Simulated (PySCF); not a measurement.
# Basis-set dependence of excited states

Species: C₃H₈OSi.
Z-matrix (Å and degrees, PBE0-D3(BJ)/def2-SVP geometry), rows numbered from 1:
```
C 
C   1  1.3399
C   2  1.4923  1  124.75
O   2  1.3577  1  123.89  3   179.85
Si  4  1.6801  2  126.98  1    -1.92
H   1  1.0899  2  120.25  3     0.14
H   1  1.0931  2  122.34  3   179.97
H   3  1.1014  2  109.91  1  -122.06
H   3  1.1019  2  109.82  1   120.54
H   3  1.0970  2  111.70  1    -0.71
H   5  1.4933  4  110.68  2   -58.62
H   5  1.4861  4  105.13  2  -177.94
H   5  1.4932  4  110.64  2    62.65
```

TDDFT with PBE0 (PySCF), vertical singlets, core orbitals frozen in the response, spherical d and f functions. Isolated species at its PBE0-D3(BJ)/def2-SVP geometry (one conformer only).

Task: Compare 6-31G*, 6-31+G*, def2-SVP, def2-SVPD, aug-cc-pVDZ, def2-TZVP and def2-TZVPD for this molecule.

Result: 

```
      basis  functions  diffuse  S1 (eV)  S2 (eV)  S3 (eV)  S4 (eV)  S5 (eV)  LUMO (eV)  α (au)
     6-31G*         90       no     5.81     7.09     7.32     8.06     8.30       0.60    54.5
    6-31+G*        110      yes     5.54     6.11     6.55     6.62     6.81      -0.03    63.0
   def2-SVP        114       no     6.14     7.08     7.22     7.85     8.10       0.74    58.6
  def2-SVPD        171      yes     5.78     6.48     6.81     6.83     7.04       0.19    68.9
aug-cc-pVDZ        191      yes     5.47     5.91     6.28     6.31     6.39      -0.15    70.8
  def2-TZVP        209       no     5.77     6.80     6.92     7.33     7.43       0.23    66.1
 def2-TZVPD        266      yes     5.58     6.14     6.58     6.61     6.68      -0.03    70.1
```

States are compared by their number. Against the largest diffuse basis here (def2-TZVPD, itself not a converged limit), sets without diffuse functions differ by up to 0.56 eV in S1 and 1.63 eV in S5; the smaller diffuse sets differ by up to 0.21 and 0.36 eV. State by state, the largest deviation of a set without diffuse functions is S1 0.56, S2 0.95, S3 0.74, S4 1.46, S5 1.63 eV. The same number needn't mean the same state in each row. Against def2-TZVPD the polarisability deviates by -22% in 6-31G*, -10% in 6-31+G*, -16% in def2-SVP, -2% in def2-SVPD, +1% in aug-cc-pVDZ, -6% in def2-TZVP. A single + in a Pople set puts diffuse functions on heavy atoms only.

Wall time of the runs with 13 atoms in the input: TDDFT PBE0/6-31G*, 9.2 s; TDDFT PBE0/def2-SVP, 12 s; TDDFT PBE0/6-31+G*, 12 s; TDDFT PBE0/aug-cc-pVDZ, 28 s; TDDFT PBE0/def2-TZVP, 29 s; TDDFT PBE0/def2-SVPD, 37 s; TDDFT PBE0/def2-TZVPD, 44 s. They ran on one thread of Arm Neoverse V1. The times give a sense of scale, and aren't a controlled comparison. The hosts were shared with other jobs, which can slow a run.
